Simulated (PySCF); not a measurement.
Unrelated species, one level of theory. Method used: PySCF 2.14.0, density-fitted response routines, TDDFT PBE0/def2-SVPD, vertical, gas phase, core orbitals frozen in the response. Geometries: GFN2-xTB; one conformer of each isolated species. Triplets are in the Tamm–Dancoff approximation.

Task: Rank by computed lowest singlet excitation energy, highest first.
A. `CC[C@H]1C[SiH2]1`
B. `N#CCCC(Cl)Cl`
C. `CCc1ncnc(C)n1`
D. `C=C(C)[SiH3]`
E. `[SiH3]N1C=CC=C1`
F. `C=C(C)[SiH2]C#N`
G. `O=C(Cl)c1cccc(Cl)c1`
H. `C#C/C=N\[SiH2]C`

Result: B (6.99 eV), D (6.82 eV), F (6.49 eV), A (6.10 eV), E (5.34 eV), C (4.62 eV), G (4.40 eV), H (3.60 eV).

```tsv
SMILES	S1 (eV)	first f ≥ 0.01 (nm)	HOMO (eV)	f (S1)	gap (eV)	S1 mainly
N#CCCC(Cl)Cl	6.99	175	-9.02	0.002	8.56	H→L (61%)
C=C(C)[SiH3]	6.82	175	-7.58	0.002	7.46	H-1→L (85%)
C=C(C)[SiH2]C#N	6.49	191	-8.13	0.029	7.29	H→L+1 (60%)
CC[C@H]1C[SiH2]1	6.10	203	-6.61	0.213	6.90	H→L (93%)
[SiH3]n1cccc1	5.34	205	-6.26	0.000	6.41	H→L (98%)
CCc1ncnc(C)n1	4.62	180	-7.63	0.005	6.38	H→L (95%)
O=C(Cl)c1cccc(Cl)c1	4.40	282	-7.82	0.035	5.26	H→L (90%)
C#C/C=N\[SiH2]C	3.60	224	-7.25	0.001	5.46	H→L (98%)
```

H and L stand for HOMO and LUMO.

Mean S1 by what the SMILES shows (count): a double or triple bond but no aromatic ring 5.98 eV (4); an aromatic ring 4.79 eV (3).

- `N#CCCC(Cl)Cl`: Löwdin shares by element: HOMO chlorine 84%, carbon 6% or more; LUMO chlorine 59%, carbon 23% or more (atoms not listed hold the other 17%).
- `C=C(C)[SiH3]`: Löwdin shares by element: HOMO carbon 79%, silicon 5% (atoms not listed hold the other 16%); LUMO carbon 65% or more, silicon 9%, hydrogen 6% or more (atoms not listed hold the other 19%).
- `C=C(C)[SiH2]C#N`: Löwdin shares by element: HOMO carbon 81% or more (atoms not listed hold the other 19%); LUMO carbon 61% or more, silicon 12% (atoms not listed hold the other 27%).
- `CC[C@H]1C[SiH2]1`: Löwdin shares by element: HOMO carbon 51% or more, silicon 30% (atoms not listed hold the other 19%); LUMO silicon 38%, hydrogen 23% or more, carbon 13% or more (atoms not listed hold the other 26%).
- `[SiH3]n1cccc1`: Löwdin shares by element: HOMO carbon 84% (atoms not listed hold the other 16%); LUMO silicon 43%, hydrogen 34% or more (atoms not listed hold the other 23%).
- `CCc1ncnc(C)n1`: Löwdin shares by element: HOMO nitrogen 75%, carbon 6% or more (atoms not listed hold the other 19%); LUMO nitrogen 44%, carbon 27% or more (atoms not listed hold the other 29%).
- `O=C(Cl)c1cccc(Cl)c1`: Löwdin shares by element: HOMO carbon 46% or more, chlorine 27% or more (atoms not listed hold the other 27%); LUMO carbon 45% or more, oxygen 18% (atoms not listed hold the other 38%).
- `C#C/C=N\[SiH2]C`: Löwdin shares by element: HOMO nitrogen 59%, carbon 12% or more, silicon 11%, hydrogen 6% or more; LUMO carbon 58% or more, nitrogen 28%.

Run times: 8 timed runs behind this (TDDFT PBE0/def2-SVPD; inputs of 12 to 18 atoms) took 10 to 80 s of wall time each (median 52 s), on one thread of AMD EPYC or Arm Neoverse V2 (where recorded). Some hosts were shared with other jobs.
